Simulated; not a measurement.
Energy difference R1 + R2 → P1 + P2, each structure at its B3LYP-D3(BJ)/def2-TZVP stationary point, reached from a drawn start (curvature not checked).
P1: N atom, charge 0, multiplicity 4.
R1: N2 (SMILES N#N), charge 0, multiplicity 1.
P2: NO (SMILES [N]=O), charge 0, multiplicity 2.
R2: O atom, charge 0, multiplicity 3.

P less R. No zero-point or thermal terms; singlets are restricted closed shells; open shells are unrestricted; no spin–orbit coupling.

Cores are frozen in the correlated methods.

Codes used: the program. No computed number here is a measurement.

Total energies in hartree:

```csv
structure,PBE/def2-TZVPPD,B3LYP/def2-TZVPPD,CCSD(T)/aug-cc-pVQZ
P1,-54.532237,-54.604046,-54.525511
R1,-109.452323,-109.573800,-109.406997
P2,-129.816571,-129.947838,-129.758052
R2,-75.010690,-75.096975,-74.995268
```

Question: Work out the reaction energy at each level in kJ/mol (1 hartree = 2625.49964 kJ/mol), and say how far PBE/def2-TZVPPD lies from CCSD(T)/aug-cc-pVQZ.

Answer: 
- PBE/def2-TZVPPD: (-54.532237) + (-129.816571) − (-109.452323) − (-75.010690) = 0.114205 hartree = 299.8 kJ/mol
- B3LYP/def2-TZVPPD: (-54.604046) + (-129.947838) − (-109.573800) − (-75.096975) = 0.118891 hartree = 312.1 kJ/mol
- CCSD(T)/aug-cc-pVQZ: (-54.525511) + (-129.758052) − (-109.406997) − (-74.995268) = 0.118702 hartree = 311.7 kJ/mol
PBE/def2-TZVPPD less CCSD(T)/aug-cc-pVQZ: -11.9 kJ/mol. CCSD(T)/aug-cc-pVQZ is the level counted from, the highest shown, and no exact or measured value.
